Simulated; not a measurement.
Reactions of C7H16BN (`BN(CC=C)C(C)(C)C`).

Calculated with an electronic-structure code (gas phase, PBE0-D4/def2-TZVP geometries, no zero-point term in ΔE). CCSD(T)/CBS is the MP2 limit (def2-TZVPP, def2-QZVPP) plus CCSD(T) − MP2 in def2-TZVPP, frozen cores. This one scheme is used for every species, atoms too. For atomizations the MP2-based limit and the directly extrapolated one differ by several kJ/mol either way, and by 10 to 25 for some Ge, Se and Sn compounds, so smaller differences from it don't rank the levels. Functionals use def2-TZVPP. No spin–orbit coupling; open shells (•) take unrestricted orbitals. Spin–orbit coupling would lower the free atoms: a little for B, C. For Ge, V outer-core shells are correlated without core-valence functions, so the limit isn't a true one: a few kJ/mol of doubt a bond, and 10 to 20 or more in all where bonds break to atoms. Scalar relativity is left out up to krypton. One conformer a species, not always the lowest.

```csv
reaction,B2PLYP (kJ/mol),r2SCAN-D4 (kJ/mol),CCSD(T)/CBS(def2) (kJ/mol)
`BN(CC=C)C(C)(C)C` + CH₄ → `BN(CC)C(C)(C)C` + `C=C`,16,22,17
`BN(CC=C)C(C)(C)C` + `[OH][Ge][Cl]` → `CC(C)(C)[O][Ge][Cl]` + `BNCC=C`,-16,-7,-1
`BN(CC=C)C(C)(C)C` → B• + 7 C• + 16 H• + N•,9976,10092,10058
`BN(CC=C)C(C)(C)C` + `[NH]=[V]([F])([F])[F]` → `CC(C)(C)[N]=[V]([F])([F])[F]` + `BNCC=C`,-91,-69,-71
`BN(CC=C)C(C)(C)C` → `BNCC=C` + `C=C(C)C`,36,64,67
```

Largest T1 diagnostic: 0.029, for `[NH]=[V]([F])([F])[F]`, so its coupled-cluster energy is less sure.

Wall-clock times of runs on species here (4 to 25 atoms): PBE0-D4/def2-TZVPP single point (10 runs), 0.25 to 6.5 s each on 2 to 4 threads, plus one NVIDIA H100 GPU for 4 of the runs; PBE0-D4/def2-TZVP vibrational analysis (7 runs), 1.7 s to 2.8 min each on 2 to 4 threads, plus one NVIDIA H100 GPU for one of the runs. They ran on various AMD EPYC and Arm Neoverse processors (where recorded). Some hosts and some GPUs were shared with other jobs. The program was a development build.
